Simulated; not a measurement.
Reactions of C3H7NSi, SMILES `CC[SiH2]C#N`.

Isolated molecules relaxed with PBE0-D4/def2-TZVP; ΔE leaves out vibrations. CBS: MP2 limit from def2 TZ/QZ plus the TZ coupled-cluster correction, frozen cores. This one scheme is used for every species. For Br, Ga, Se outer-core shells are correlated without core-valence functions, which leaves a few kJ/mol of doubt a bond. Scalar relativity is left out up to krypton. One conformer a species, not always the lowest.

Problem. Order these by ΔE at CCSD(T)/CBS, lowest first. (Best estimate.)
A. `CC[SiH2]C#N` + H₂O → `CC[SiH2]O` + `C#N`
B. `CC[SiH2]C#N` + `[OH][GaH2]` → `N#C[O][GaH2]` + `CC[SiH3]`
C. `CC[SiH2]C#N` + `[SiH3]S` → `N#CS[SiH3]` + `CC[SiH3]`
D. `CC[SiH2]C#N` + `BC` → `BC[SiH2]CC` + `C#N`
E. `CC[SiH2]C#N` + `[CH3][Al]([F])[F]` → `C[SiH2]C#N` + `C[CH2][Al]([F])[F]`
F. `CC[SiH2]C#N` + HBr → `CC[SiH2]Br` + `C#N`
G. `CC[SiH2]C#N` + `CCCS` → `CCCSCC` + `N#C[SiH3]`
H. `CC[SiH2]C#N` + H₂Se → `CC[SiH2][SeH]` + `C#N`

Solution. F (-12.9 kcal/mol), A (-9.5 kcal/mol), H (-5.0 kcal/mol), E (+2.2 kcal/mol), D (+7.2 kcal/mol), G (+9.6 kcal/mol), C (+20.4 kcal/mol), B (+25.7 kcal/mol).

Largest T1 diagnostic: 0.015, for `N#C[O][GaH2]`.

Wall times of runs on species here: PBE0-D4/def2-TZVP vibrational analysis (17 runs), 0.8 s to 2.6 min each. They ran on 2 to 4 threads of various AMD EPYC, Arm Neoverse and Intel Xeon processors (where recorded). Some shared hosts; development build.
